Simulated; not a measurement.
Results of a calculation; reference values are marked as such.
All-electron atom: W V in [Xe] 4f14 5d2.

Level of theory: scalar-relativistic Kohn-Sham, LDA (Slater exchange, Perdew-Wang correlation), spin-unpolarised, spherical densities, finite nucleus; Fermi nuclear charge, rms radius 5.3658 fm (a radial shooting solver on a logarithmic mesh with Libxc functionals).

Energy parts (Ry):
| part | energy |
|---|---|
| total | -32254.6635 |
| kinetic | 35518.5795 |
| electron-nucleus | -79531.1296 |
| Hartree | 12381.7769 |
| exchange-correlation | -623.8903 |

Orbitals (lengths in bohr, moments of r in powers of bohr; r(max) is where P^2 peaks):
| orbital | occ. | eigenvalue (Ry) | r(max) | <1/r> | <r^4> | <r^2> |
|---|---|---|---|---|---|---|
| 1s | 2 | -5104.891 | 0.01147 | 86.98 | 5.832e-07 | 0.0004637 |
| 2s | 2 | -883.9201 | 0.06573 | 20.34 | 0.00008772 | 0.007130 |
| 2p | 6 | -773.9695 | 0.05389 | 18.44 | 0.00006879 | 0.005895 |
| 3s | 2 | -206.0106 | 0.1854 | 7.530 | 0.003229 | 0.04631 |
| 3p | 6 | -173.4350 | 0.1835 | 6.957 | 0.003469 | 0.04704 |
| 3d | 10 | -135.8328 | 0.1493 | 6.575 | 0.002679 | 0.03900 |
| 4s | 2 | -44.99807 | 0.4208 | 3.204 | 0.07582 | 0.2285 |
| 4p | 6 | -34.30320 | 0.4413 | 2.911 | 0.1011 | 0.2603 |
| 4d | 10 | -20.72734 | 0.4522 | 2.590 | 0.1486 | 0.3033 |
| 4f | 14 | -5.66816 | 0.4278 | 2.090 | 0.4817 | 0.4569 |
| 5s | 2 | -8.99926 | 0.9597 | 1.264 | 2.301 | 1.256 |
| 5p | 6 | -6.31553 | 1.084 | 1.074 | 4.256 | 1.685 |
| 5d | 2 | -3.22236 | 1.401 | 0.7706 | 15.95 | 3.156 |

The highest occupied level is 5d at -43.842 eV. For comparison, the ionisation energy in NIST's Atomic Spectra Database is 51.6 eV (semi-empirical). In exact Kohn-Sham theory the highest level is minus the ionisation energy, but local and semilocal functionals leave it too shallow, through self-interaction and a potential that decays too fast; potentials with the right tail come closer. The electron density at the nucleus is 1.51e+06 e/bohr^3 (large components only). Summed over all electrons, <r^2> = 31.20 bohr^2, which gives a Langevin (diamagnetic) susceptibility term of -24.7 x 10^-6 cm^3/mol.

Beside tabulated values, note that spin-unpolarised runs miss the spin-polarisation part of the exchange energy of open shells.

Cost: the calculation behind this took 0.1 s (wall time) on one thread (processor not recorded).
